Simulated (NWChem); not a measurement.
```tsv
	SMILES	formula	geometry optimised at
A	[AsH2][SnH3]	SnAsH5	PBE0/def2-SVP
B	[Cl][W](=[O])(=[NH])[OH]	WNH2O2Cl	PBE0/def2-SVP
C	CB(C)S	C2H7BS	PBE0/def2-SVP
D	C#CB(N)CF	C3H5BFN	PBE0/def2-SVP
```

Problem. Rank by dipole moment, lowest first, as NWChem gives it at TPSS/def2-SVPD; def2 core potentials past Kr. Flexible species stand in one conformer each, which need not be the lowest.

Solution. A (0.25 D), C (1.15 D), D (1.54 D), B (3.14 D)
